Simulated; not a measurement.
cis-[FeBr2(NCMe)4]+ (C₈H₁₂Br₂FeN₄⁺), 27 atoms. Hardware: 2 threads of AMD EPYC 7R13 on a shared host and a share (18 GiB) of an NVIDIA H100 80GB HBM3.

Correlated methods freeze 35 core orbitals; core or outer-core shells of Br, Fe are correlated, in sets that lack core-valence functions. Single mean-field runs in def2-TZVP are fitted with def2-universal-jkfit.

(1) How many basis functions does each of these runs have, and roughly what does it cost? PBE-D4/def2-SVP, charge 1 sextet, energy with a search over starts; r2SCAN-D4/def2-TZVP, charge 1 sextet, energy, from earlier orbitals; LDA (SPW92)/def2-TZVP, charge 1 sextet, energy, from earlier orbitals; PBE-D4/def2-TZVP, charge 1 sextet, energy and forces, from earlier orbitals; PBE-D4/def2-SVP, charge 1 sextet, relaxation, 7 steps; MP2/def2-SVP, charge 1 sextet, energy, from earlier orbitals; HF/STO-3G, charge 1 sextet, energy; PBE0-D4/def2-TZVP, charge 1 sextet, energy, from earlier orbitals; RPA@PBE/def2-SVP, charge 1 sextet, energy, from earlier orbitals; PBE-D4/def2-SVP, charge 1 sextet, energy, from earlier orbitals; PBE0-D4/def2-SVP, charge 1 sextet, energy, from earlier orbitals.

## Answers

(1) Other jobs shared the machine, so times can vary by a factor of up to 3.

```csv
run,functions,fitting or Cholesky vectors,wall time,peak host memory (GiB)
"HF/STO-3G, charge 1 sextet, energy",126,1631,5.5 s,0.75
"MP2/def2-SVP, charge 1 sextet, energy, from earlier orbitals",323,3319,7 s,0.91
"PBE0-D4/def2-SVP, charge 1 sextet, energy, from earlier orbitals",323,3319,9.5 s,1
"r2SCAN-D4/def2-TZVP, charge 1 sextet, energy, from earlier orbitals",585,1920,9.6 s,1.2
"PBE-D4/def2-SVP, charge 1 sextet, energy, from earlier orbitals",323,3718,10 s,1
"PBE0-D4/def2-TZVP, charge 1 sextet, energy, from earlier orbitals",585,1920,10 s,1.1
"PBE-D4/def2-TZVP, charge 1 sextet, energy and forces, from earlier orbitals",585,1920,11 s,1.1
"RPA@PBE/def2-SVP, charge 1 sextet, energy, from earlier orbitals",323,3319,11 s,1.5
"LDA (SPW92)/def2-TZVP, charge 1 sextet, energy, from earlier orbitals",585,1920,11 s,1
"PBE-D4/def2-SVP, charge 1 sextet, energy with a search over starts",323,3718,17 s,1.1
"PBE-D4/def2-SVP, charge 1 sextet, relaxation, 7 steps",323,3718,34 s,0.99
```
